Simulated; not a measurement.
Geometry optimisation of AlH2(NMe2) (C₂H₈AlN).

```yaml
crystal:
  periodic: [false, false, false]
  atoms:
    - {symbol: Al, position_ang: [0.936030, 1.621500, 0.006870]}
    - {symbol: H, position_ang: [2.478500, 1.651900, 0.046200]}
    - {symbol: H, position_ang: [0.187390, 2.970790, -0.013140]}
    - {symbol: N, position_ang: [0.039220, 0.065670, -0.008490]}
    - {symbol: C, position_ang: [-0.492730, -0.577680, 1.187150]}
    - {symbol: C, position_ang: [-0.258410, -0.724940, -1.196590]}
    - {symbol: H, position_ang: [-1.580000, -0.694770, 1.124580]}
    - {symbol: H, position_ang: [-0.258450, 0.041030, 2.054890]}
    - {symbol: H, position_ang: [-0.051020, -1.569410, 1.333760]}
    - {symbol: H, position_ang: [0.156720, -0.221230, -2.070980]}
    - {symbol: H, position_ang: [0.181780, -1.725610, -1.127410]}
    - {symbol: H, position_ang: [-1.339020, -0.837250, -1.336830]}
basis:
  gaussian: {orbitals: def2-SVP}
hamiltonian: {xc: pbe0, dispersion: d4}
scf: {omitted_lower_state_checks: [starts]}
output: {orbitals: {seedname: orbitals}}
relax: {f_tol: 0.02, max_steps: 100}
```

```sh
$ dft run in.yaml --threads 4 --pin off --events-out ev --progress --plain --max-ram 3916MiB
```

It prints (some lines left out):

```
Functional definition: PBE0
mean field -10278.53546762 eV, -377.7292113936 hartree, gradient 2.0e-5 eV, S^2 0.000000; 0 other end points of the search recorded, 0 dependent functions left out
relax step   1: F+E_penalty+E_count = -10278.71574887 eV  Δ(F+E_penalty+E_count) = +0.000e0 eV  max|allowed force component| = 9.040e-1 eV/Å  Δτ_max = 0.0000 Å  (24 SCF iters, accepted)
mean field -10278.61982051 eV, -377.7323113051 hartree, gradient 7.6e-5 eV, S^2 0.000000; 0 other end points of the search recorded, 0 dependent functions left out
relax step   2: F+E_penalty+E_count = -10278.79954821 eV  Δ(F+E_penalty+E_count) = -8.380e-2 eV  max|allowed force component| = 5.234e-1 eV/Å  Δτ_max = 0.0582 Å  (26 SCF iters, accepted)
mean field -10278.66702496 eV, -377.7340460365 hartree, gradient 1.9e-5 eV, S^2 0.000000; 0 other end points of the search recorded, 0 dependent functions left out
relax step   3: F+E_penalty+E_count = -10278.84672505 eV  Δ(F+E_penalty+E_count) = -4.718e-2 eV  max|allowed force component| = 2.965e-1 eV/Å  Δτ_max = 0.1951 Å  (28 SCF iters, accepted)
mean field -10278.72950415 eV, -377.7363421043 hartree, gradient 1.1e-5 eV, S^2 0.000000; 0 other end points of the search recorded, 0 dependent functions left out
relax step   4: F+E_penalty+E_count = -10278.90946775 eV  Δ(F+E_penalty+E_count) = -6.274e-2 eV  max|allowed force component| = 3.981e-1 eV/Å  Δτ_max = 0.1952 Å  (28 SCF iters, accepted)
mean field -10278.81261096 eV, -377.7393962235 hartree, gradient 2.4e-5 eV, S^2 0.000000; 0 other end points of the search recorded, 0 dependent functions left out
relax step   5: F+E_penalty+E_count = -10278.99286154 eV  Δ(F+E_penalty+E_count) = -8.339e-2 eV  max|allowed force component| = 3.922e-1 eV/Å  Δτ_max = 0.1904 Å  (26 SCF iters, accepted)
mean field -10278.90011531 eV, -377.7426119491 hartree, gradient 2.2e-5 eV, S^2 0.000000; 0 other end points of the search recorded, 0 dependent functions left out
relax step   6: F+E_penalty+E_count = -10279.08079848 eV  Δ(F+E_penalty+E_count) = -8.794e-2 eV  max|allowed force component| = 2.770e-1 eV/Å  Δτ_max = 0.1950 Å  (27 SCF iters, accepted)
mean field -10278.98170578 eV, -377.7456103435 hartree, gradient 2.2e-5 eV, S^2 0.000000; 0 other end points of the search recorded, 0 dependent functions left out
relax step   7: F+E_penalty+E_count = -10279.16249609 eV  Δ(F+E_penalty+E_count) = -8.170e-2 eV  max|allowed force component| = 3.211e-1 eV/Å  Δτ_max = 0.2000 Å  (26 SCF iters, accepted)
mean field -10279.05277454 eV, -377.7482220721 hartree, gradient 1.5e-5 eV, S^2 0.000000; 0 other end points of the search recorded, 0 dependent functions left out
relax step   8: F+E_penalty+E_count = -10279.23429245 eV  Δ(F+E_penalty+E_count) = -7.180e-2 eV  max|allowed force component| = 2.919e-1 eV/Å  Δτ_max = 0.1956 Å  (27 SCF iters, accepted)
mean field -10279.11733643 eV, -377.7505946778 hartree, gradient 2.2e-5 eV, S^2 0.000000; 0 other end points of the search recorded, 0 dependent functions left out
relax step   9: F+E_penalty+E_count = -10279.29910727 eV  Δ(F+E_penalty+E_count) = -6.481e-2 eV  max|allowed force component| = 2.167e-1 eV/Å  Δτ_max = 0.2000 Å  (25 SCF iters, accepted)
mean field -10279.16069072 eV, -377.7521879185 hartree, gradient 2.3e-5 eV, S^2 0.000000; 0 other end points of the search recorded, 0 dependent functions left out
relax step  10: F+E_penalty+E_count = -10279.34275123 eV  Δ(F+E_penalty+E_count) = -4.364e-2 eV  max|allowed force component| = 1.001e-1 eV/Å  Δτ_max = 0.2000 Å  (26 SCF iters, accepted)
mean field -10279.17744685 eV, -377.7528036949 hartree, gradient 2.5e-5 eV, S^2 0.000000; 0 other end points of the search recorded, 0 dependent functions left out
relax step  11: F+E_penalty+E_count = -10279.35964499 eV  Δ(F+E_penalty+E_count) = -1.689e-2 eV  max|allowed force component| = 8.142e-2 eV/Å  Δτ_max = 0.2000 Å  (26 SCF iters, accepted)
mean field -10279.17699626 eV, -377.7527871360 hartree, gradient 1.2e-5 eV, S^2 0.000000; 0 other end points of the search recorded, 0 dependent functions left out
relax step  12: F+E_penalty+E_count = -10279.35922823 eV  Δ(F+E_penalty+E_count) = +4.168e-4 eV  max|allowed force component| = 1.296e-1 eV/Å  Δτ_max = 0.0146 Å  (22 SCF iters, rejected (line search))
mean field -10279.17778742 eV, -377.7528162108 hartree, gradient 8.9e-6 eV, S^2 0.000000; 0 other end points of the search recorded, 0 dependent functions left out
relax step  13: F+E_penalty+E_count = -10279.35998129 eV  Δ(F+E_penalty+E_count) = -3.363e-4 eV  max|allowed force component| = 9.914e-3 eV/Å  Δτ_max = 0.0071 Å  (23 SCF iters, accepted)
mean field -10279.17787642 eV, -377.7528194813 hartree, gradient 9.2e-6 eV, S^2 0.000000; 0 other end points of the search recorded, 0 dependent functions left out
relax step  14: F+E_penalty+E_count = -10279.36006268 eV  Δ(F+E_penalty+E_count) = -8.139e-5 eV  max|allowed force component| = 1.682e-2 eV/Å  Δτ_max = 0.0211 Å  (22 SCF iters, accepted)
mean field -10279.17787642 eV, -377.7528194813 hartree, gradient 9.2e-6 eV, S^2 0.000000; 0 other end points of the search recorded, 0 dependent functions left out
Total energy: -10279.36009202 eV, -377.7595157811 hartree
Atom 0 at     0.932599     1.612595     0.003391 Å, force     0.016821    -0.007220     0.007699 eV/Å
Atom 1 at     1.710544     2.007984    -1.322613 Å, force    -0.004419     0.003797    -0.004447 eV/Å
Atom 2 at     0.895523     2.472680     1.337292 Å, force    -0.006127     0.003572    -0.002571 eV/Å
Atom 3 at     0.038180     0.067558    -0.000532 Å, force    -0.007660    -0.010447     0.002193 eV/Å
Atom 4 at    -0.709990    -0.423981     1.130458 Å, force     0.001260     0.005396     0.001927 eV/Å
Atom 5 at    -0.013992    -0.822576    -1.134215 Å, force    -0.000435     0.007115    -0.005543 eV/Å
Atom 6 at    -1.782389    -0.561889     0.887416 Å, force    -0.001021    -0.000390    -0.000119 eV/Å
Atom 7 at    -0.648889     0.276281     1.978043 Å, force     0.000068    -0.001660    -0.002039 eV/Å
Atom 8 at    -0.332521    -1.405584     1.479939 Å, force     0.001277     0.000741    -0.000483 eV/Å
Atom 9 at     0.564134    -0.418423    -1.979759 Å, force    -0.000723    -0.001320     0.002528 eV/Å
Atom 10 at     0.399632    -1.822217    -0.893816 Å, force     0.000607     0.000746     0.001948 eV/Å
Atom 11 at    -1.052820    -0.982426    -1.485594 Å, force     0.000353    -0.000329    -0.001093 eV/Å
Dipole moment:    -0.119460    -0.199309    -0.001760 e Å
Checks for a lower state left out: starts
```

Run time 21 s (4 threads of Arm Neoverse V1 on a shared host).
